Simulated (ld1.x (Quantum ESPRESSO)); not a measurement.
**Cutoff test, scandium, RRKJ**

scandium, norm-conserving RRKJ (Kleinman–Bylander form), made with ld1.x (Quantum ESPRESSO) 7.5 (PBE, scalar-relativistic). Core [Ne], reference 3s2 3p6 3d1 4s0 4p0 (charge +2). Waves: 3s (bound): rc 1.00 bohr; 3p (bound): rc 1.20 bohr; 3d (bound): rc 1.85 bohr. Local part: the d channel. Core correction: Bessel-smoothed model core, default radius (core density twice the valence density). rho0 = 0.005.

The pseudo-atom Hamiltonian at the reference potential is diagonalised in spherical Bessel functions j_l(qr) that vanish at 20 bohr, with q² up to the cutoff. All-electron valence levels (Ry): 3s -5.1745, 4s -1.1679, 3p -3.5979, 4p -0.8636, 3d -1.3165.

**Question.** How do the lowest levels (Ry) of each channel move with the cutoff, and are there ghosts?

**Answer.**

```tsv
cutoff (Ry)	s #1	s #2	p #1	p #2	p #3	d #1	f #1	Σ f·Δε (mRy)
8	-4.6933	-1.1182	-2.6936	-0.7337	-0.3367	-0.7357	-0.2841	6969.2
21	-4.8121	-1.1295	-3.5305	-0.8446	-0.3705	-0.9773	-0.2844	1468.8
45	-5.1190	-1.1475	-3.5754	-0.8522	-0.3731	-1.2942	-0.2845	268.6
70	-5.1681	-1.1543	-3.5919	-0.8532	-0.3733	-1.3164	-0.2845	49.1
120	-5.1712	-1.1549	-3.5978	-0.8539	-0.3735	-1.3165	-0.2845	7.6
230	-5.1745	-1.1554	-3.5979	-0.8539	-0.3735	-1.3165	-0.2845	0.1
400	-5.1746	-1.1554	-3.5979	-0.8539	-0.3735	-1.3165	-0.2845	0.0
```

Result: no extra level below or beside the all-electron valence levels (s, p, d, f tested); 10 mRy is reached at 110 Ry and 1 mRy at 180 Ry.

Its largest configuration-test error is -327 meV.

Time and hardware: the run behind this needed 3 s (wall time) on one thread (processor not recorded).
